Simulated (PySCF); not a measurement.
An unknown is described by computed data only.

Formula: C4H4N2S.

- Polarisability: 80.5 au [B3LYP/def2-SVPD]
- 13C NMR: chemical shifts (computed TMS as zero) by class: 168.6 (1 C), 145.0 (1 C), 132.9 (1 C), 132.4 (1 C) ppm [GIAO PBE0/pcSseg-1]
- Triplet: lowest triplet excitation (Tamm–Dancoff): 2.88 eV [TDA B3LYP/def2-SVPD]
- UV, first state: lowest singlet excitation: 3.52 eV (352 nm, f = 0.001) [TDDFT B3LYP/def2-SVPD]
- Dipole: 4.02 D [B3LYP/def2-SVPD]
- Rotational structure: rotational constants A, B, C: 5.383, 1.935, 1.424 GHz [GFN2-xTB]
- 1H NMR: chemical shifts (computed TMS as zero) by class: 8.47 (1 H), 7.14 (1 H), 6.36 (1 H), 5.97 (1 H) ppm [GIAO PBE0/pcSseg-1]

The electronic properties come from PySCF, for the isolated species, density fitting. Levels stand in brackets. Isolated species at its GFN2-xTB geometry (one conformer only). NMR classes are plain means over equivalent atoms (diastereotopic ones count apart unless rotation or inversion swaps them), as if these changed places fast.

Question: Propose a structure and show how it fits.

Answer: Numbering: `[CH2:1]=[CH:2][c:3]1[cH:4][n:5][n:6][s:7]1`. Its formula, C4H4N2S, gives 4 degrees of unsaturation: 1 ring and 3 π bonds in the structure found (Kekulé form). 4 carbons fall into 4 classes; from least to most shielded: substituted aromatic carbon [C3] (168.6 ppm), aromatic CH next to a ring nitrogen [C4] (145.0 ppm), alkene CH carbon [C2] (132.9 ppm), terminal =CH2 carbon [C1] (132.4 ppm). Hydrogen classes from least to most shielded: 1 H on an aromatic CH next to a ring nitrogen, C4 (8.47 ppm), 1 H on an alkene CH carbon, C2 (7.14 ppm), 1 H on a terminal =CH2 carbon, C1 (6.36 ppm), 1 H on a terminal =CH2 carbon, C1 (5.97 ppm). S1 is mainly HOMO→LUMO (weight 0.99); the largest Löwdin shares of the orbital it empties are 0.41 on a pyridine-type nitrogen, 0.33 on a pyridine-type nitrogen, 0.14 on the ring sulfur and 0.07 on the aromatic CH next to a ring nitrogen, of the orbital it fills 0.17 on a pyridine-type nitrogen, 0.17 on the ring sulfur, 0.17 on the terminal =CH2 carbon and 0.14 on the substituted aromatic carbon. The optimised geometry has point group Cs and is an asymmetric top. Structure: `C(=C)c1snnc1`. Computed isomers that give other values at the same levels: `C=Cc1nncs1` (13C chemical shifts (computed TMS as zero) by class: 170.6 (1 C), 152.0 (1 C), 131.5 (1 C), 130.9 (1 C) ppm). The assignments are read from this structure; whether some other isomer fits the data as well wasn't checked.

Shape of the structure used: `[CH2:1]=[CH:2][c:3]1[cH:4][n:5][n:6][s:7]1`: C1–C2–C3–C4 180°.

Wall-clock times with 11 atoms in the input: TDDFT B3LYP/def2-SVPD, 26 s; PBE0/pcSseg-1 NMR shielding (2 runs), 14 to 55 s each. They ran on one thread of Arm Neoverse V1 (where recorded). This isn't a like-for-like benchmark. Some hosts were shared with other jobs, which can slow a run.
